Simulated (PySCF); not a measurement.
Molecule: (SiH3)2PPF2 (SMILES FP(F)P([SiH3])[SiH3]).

Atoms are numbered as in `[F:1][P:2]([F:3])[P:4]([SiH3:5])[SiH3:6]` (H(Xn): hydrogen on atom n).

Spin–spin couplings on one PBE0-D3(BJ)/def2-SVP geometry, PySCF 2.14, gas phase, non-relativistic, equivalent pairs averaged (spin–dipole term only in couplings to heteroatoms); isotopes ³¹P, ¹⁹F; basis pcJ-1.

Reference values (Hz): ¹J(P2,F1) = -1224.0 (measured; solution; Douglas James Hutchison, Exchange Reactions of Group IV Phosphines, PhD thesis, University of Edinburgh (year printed in OCR as 1960)); ¹J(P4,P2) = -301.0 (measured; solution; Douglas James Hutchison, Exchange Reactions of Group IV Phosphines, PhD thesis, University of Edinburgh (year printed in OCR as 1960)).

How do the couplings (Hz) change with the functional? Times are CPU seconds on 1 thread of an Arm Neoverse V2, shared host.

Answers


```
functional  functions  ¹J(P2,F1)  ¹J(P4,P2)  mean abs. error  core-s
        HF        238    -1160.8     -121.3            121.4      56
       LDA        238    -1354.2     -334.9             82.1      21
       PBE        238    -1363.5     -330.1             84.3      36
       KT2        238    -1228.7     -295.5              5.1      36
      PBE0        238    -1319.1     -302.6             48.4      66
     B97-2        238    -1262.8     -282.3             28.8      63
```

Errors compare magnitudes, without vibrational corrections, and the largest couplings weigh most in the mean. Closest: KT2; furthest: HF.
